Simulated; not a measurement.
`OC1(S)C[SiH2]1`, relaxed with RKS PBE-D4/def2-SVP from a rough embedded geometry. The force threshold is 0.03 eV/Å; the program also tests the step.

Charge 0, multiplicity 1.

Start:

```xyz
11

O     0.696   -1.211   -1.039
C    -0.024   -0.483   -0.061
S    -1.149   -1.484    0.744
C     0.699    0.472    0.672
Si   -0.597    1.255   -0.436
H     1.271   -1.879   -0.665
H    -1.776   -2.032   -0.361
H     1.727    0.748    0.367
H     0.559    0.648    1.757
H     0.151    2.053   -1.430
H    -1.556    1.912    0.452
```

```
step  energy (eV)  largest force (eV/Å)  largest move (Å)
   1  -22906.9493                 4.221             0.000
   2  -22907.5323                 2.168             0.195
   3  -22907.7366                 0.583             0.178
   4  -22907.7660                 0.275             0.045
   5  -22907.7734                 0.098             0.046
   6  -22907.7742                 0.027             0.020
```

End:

```xyz
11

O     0.731   -1.105   -1.160
C     0.006   -0.489   -0.142
S    -1.093   -1.568    0.843
C     0.769    0.502    0.771
Si   -0.477    1.323   -0.383
H     1.320   -1.761   -0.729
H    -1.966   -1.854   -0.165
H     1.833    0.618    0.499
H     0.591    0.458    1.860
H     0.064    2.072   -1.558
H    -1.779    1.804    0.165
```

Hardware: 4 threads of an Arm Neoverse V2 on a shared host. Wall time 9 s, peak host memory 0.16 GiB.
